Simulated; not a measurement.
Reactions of `C[CH2][AlH][CH3]`.

Isolated molecules relaxed with PBE0-D4/def2-TZVP; ΔE leaves out vibrations. CBS: MP2 limit from def2 TZ/QZ plus the TZ coupled-cluster correction, frozen cores. This one scheme is used for every species. Triplets are unrestricted, without spin–orbit coupling. Elements past krypton have def2 core potentials. For Sn, Te outer-core shells are correlated without core-valence functions, which leaves a few kJ/mol of doubt a bond. Each species was taken in one conformer, which may not be the lowest.

| reaction | CCSD(T)/CBS(def2) (kJ/mol) |
| --- | --- |
| `C[CH2][AlH][CH3]` + `CC(=N)N` → `C/N=C(\C)N` + `[CH3][AlH][CH3]` | ? |
| `C[CH2][AlH][CH3]` + `N=C=O` → `[CH3][AlH][N]=C=O` + ethane | -171 |
| `C[CH2][AlH][CH3]` + `CC[TeH]` → `C[CH2][AlH][TeH]` + propane | -127 |
| `C[CH2][AlH][CH3]` + `[SH][SnH3]` → `CC[S][SnH3]` + `[CH3][AlH2]` | ? |
| `C[CH2][AlH][CH3]` + H₂ → `C[CH2][AlH2]` + CH₄ | -23 |
| `C[CH2][AlH][CH3]` → `[CH3][AlH][CH3]` + `[CH2]` (triplet) | 418 |
| `C[CH2][AlH][CH3]` + `O[Si](O)(F)F` → `C[CH2][Al]([CH3])[OH]` + `O[SiH](F)F` | -35 |
| `C[CH2][AlH][CH3]` + silanol → `[CH3][AlH][O][SiH3]` + ethane | ? |
| `C[CH2][AlH][CH3]` + `NCS` → `CCNCS` + `[CH3][AlH2]` | 43 |
| `C[CH2][AlH][CH3]` + `S[SiH](Cl)Cl` → `C[Si](S)(Cl)Cl` + `[CH3][AlH][CH3]` | -75 |

Q: Fill in the missing values. (Estimate.)

A: Computed: `C[CH2][AlH][CH3]` + `CC(=N)N` → `C/N=C(\C)N` + `[CH3][AlH][CH3]`: +10.9 kJ/mol; `C[CH2][AlH][CH3]` + `[SH][SnH3]` → `CC[S][SnH3]` + `[CH3][AlH2]`: +36.2 kJ/mol; `C[CH2][AlH][CH3]` + silanol → `[CH3][AlH][O][SiH3]` + ethane: -184.8 kJ/mol.

Largest T1 diagnostic: 0.018, for `N=C=O`.

Wall-clock times of runs on species here (2 to 14 atoms): PBE0-D4/def2-TZVP relaxation (26 runs), 0.15 to 83 s each; PBE0-D4/def2-TZVP vibrational analysis (22 runs), 0.15 s to 3.6 min each. They ran on 2 to 4 threads of various AMD EPYC, Arm Neoverse and Intel Xeon processors (where recorded). Some hosts were shared, and the program was a development build.
